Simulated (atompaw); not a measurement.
# protactinium PAW (atompaw): all-electron and pseudo phase curves

atompaw 4.2.0.5 input, output lines left out:

```
Pa 91
LDA-PW scalarrelativistic loggrid 2001 logderivrange -2 5 176
7 7 6 5 0 0
7 0 1.5
7 1 0
6 2 1.5
5 3 2
0 0 0
c
c
c
c
c
c
v
c
c
c
c
c
v
c
c
c
v
c
v
3
3.00 2.30 2.40 1.80
y
4.1
n
y
3.2
n
y
3.6
n
y
0.6
n
custom rrkj vanderbiltortho sinc
4 0 ultrasoft
3.00
3.00
3.00
3.00
3.00
3.00
1.35
3.00
```

The phase is arctan(r·u′/u) with u = r·R(r), unwrapped; energies in Ry, scanned from -2 to 5 Ry. A pole is an energy at which the radial function vanishes at the test radius. The pseudo phase is shifted by a multiple of π to meet the all-electron one at the reference energy, and phase errors are pseudo minus all-electron; the curves can meet again beyond the range given. Levels narrower than the energy grid can be missing from the lists of poles.

```
channel  radius (bohr)  reference energy (Ry)  poles, all-electron  poles, pseudo  unbroken range about the reference energy with phases within 0.05 rad  phase error 1 Ry above the reference energy (rad)
      s           3.01                  -0.31                 2.65           2.64                                                        the whole range                                             -0.003
      p           3.01                  -0.09          -1.35, 4.44           4.22                                                            -1.0 to 0.8                                             -0.080
      d           3.01                  -0.17                 0.97           0.96                                                        the whole range                                             -0.002
      f           3.01                  -0.15          -0.00, 4.06    -0.00, 2.56                                                              below 1.2                                             -0.002
```

Note: ghost states, extra bound levels that the all-electron valence spectrum of the same l lacks: p at -44.6 eV, s at -34.6 eV. A true bound ghost makes a file unfit for plane-wave use.

Phases in the s channel:

| E (Ry) | all-electron | pseudo |
| --- | --- | --- |
| -2.00 | 1.315 | 1.327 |
| -1.52 | 1.256 | 1.259 |
| -1.04 | 1.160 | 1.160 |
| -0.56 | 0.957 | 0.957 |
| -0.08 | 0.356 | 0.355 |
| 0.40 | -0.766 | -0.769 |
| 0.88 | -1.229 | -1.232 |
| 1.36 | -1.399 | -1.401 |
| 1.84 | -1.486 | -1.488 |
| 2.32 | -1.541 | -1.543 |
| 2.80 | -1.583 | -1.584 |
| 3.28 | -1.618 | -1.619 |
| 3.76 | -1.654 | -1.654 |
| 4.24 | -1.693 | -1.693 |
| 4.72 | -1.744 | -1.747 |

Time and hardware: the atompaw run behind this took 11 s of wall time on one thread (processor not recorded).
